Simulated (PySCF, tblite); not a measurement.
Isomers of C5H13NOSi2. Method: GFN2-xTB as coded in tblite; computed harmonic values from a numerical Hessian at the method's own geometry, unscaled. Against measured fundamentals such values can be off by several per cent, at times by over 20. Modes of hydrogen on silicon can be 10 to 20 % off. One conformer each.

Electronic energies: PBE0/pcSseg-1 single points on the GFN2-xTB geometries (PySCF, gas phase).

```csv
SMILES,"electronic energy, lowest = 0 (kJ/mol)"
O=C[C@@H]1C[SiH2][C@H](N[SiH3])C1,71.7
C=C([SiH2]N)C(=O)CC[SiH3],74.6
C=CCCC(=O)[Si@H](N)[SiH3],101.3
[SiH3]C[C@H]1C=CO[SiH2]NC1,0.0
[H]/N=C/C(=C\[SiH2][SiH3])COC,232.0
C=NC1(OC[SiH3])C[SiH2]C1,254.4
```

How do GFN2-xTB zero-point energies change the relative energies?

```csv
SMILES,ZPE (kJ/mol),of it from modes above 1550 cm⁻¹,electronic (kJ/mol),"with ZPE, lowest = 0 (kJ/mol)",lowest mode (cm⁻¹),rings
[SiH3]C[C@H]1C=CO[SiH2]NC1,436.6,222.1,0.0,0.0,54,1
O=C[C@@H]1C[SiH2][C@H](N[SiH3])C1,435.0,221.8,71.7,70.1,41,1
C=C([SiH2]N)C(=O)CC[SiH3],427.6,236.7,74.6,65.6,33,0
C=CCCC(=O)[Si@H](N)[SiH3],429.6,241.5,101.3,94.3,7,0
[H]/N=C/C(=C\[SiH2][SiH3])COC,422.8,228.0,232.0,218.2,31,0
C=NC1(OC[SiH3])C[SiH2]C1,427.7,219.9,254.4,245.4,29,1
```

The zero-point energies span 13.8 kJ/mol, from `[H]/N=C/C(=C\[SiH2][SiH3])COC` to `[SiH3]C[C@H]1C=CO[SiH2]NC1`. The lowest isomer stays, but the order above it changes.

And how do the electronic energies of GFN2-xTB itself compare?

`[SiH3]C[C@H]1C=CO[SiH2]NC1` 0.0; `O=C[C@@H]1C[SiH2][C@H](N[SiH3])C1` 137.6; `C=C([SiH2]N)C(=O)CC[SiH3]` 209.3; `C=CCCC(=O)[Si@H](N)[SiH3]` 283.1; `[H]/N=C/C(=C\[SiH2][SiH3])COC` 367.4; `C=NC1(OC[SiH3])C[SiH2]C1` 291.7 kJ/mol, lowest = 0. Against the energies above, taken from the same isomer `[SiH3]C[C@H]1C=CO[SiH2]NC1`, the largest difference is 181.8 kJ/mol.

What do entropy and thermal enthalpy add at 298.15 K and 1 bar (rigid rotor, harmonic oscillator, one conformer each)?

| SMILES | point group | symmetry number | S (J/(mol K)) | H − H(0) (kJ/mol) | ZPE + H − H(0) − TS (kJ/mol) |
| --- | --- | --- | --- | --- | --- |
| [SiH3]C[C@H]1C=CO[SiH2]NC1 | C1 | 1 | 441.2 | 32.93 | 338.0 |
| O=C[C@@H]1C[SiH2][C@H](N[SiH3])C1 | C1 | 1 | 445.7 | 33.25 | 335.4 |
| C=C([SiH2]N)C(=O)CC[SiH3] | C1 | 1 | 473.6 | 36.74 | 323.1 |
| [H]/N=C/C(=C\[SiH2][SiH3])COC | C1 | 1 | 497.2 | 38.65 | 313.2 |
| C=NC1(OC[SiH3])C[SiH2]C1 | C1 | 1 | 438.5 | 32.90 | 329.9 |

Not tabulated: `C=CCCC(=O)[Si@H](N)[SiH3]` (lowest mode only 6 cm⁻¹).

Wall-clock times with 22 atoms in the input: PBE0/pcSseg-1 NMR shielding in PySCF (6 runs), 73 s to 2 min each. They ran on one thread of Arm Neoverse N1 or Arm Neoverse V1. The hosts were shared with other jobs.
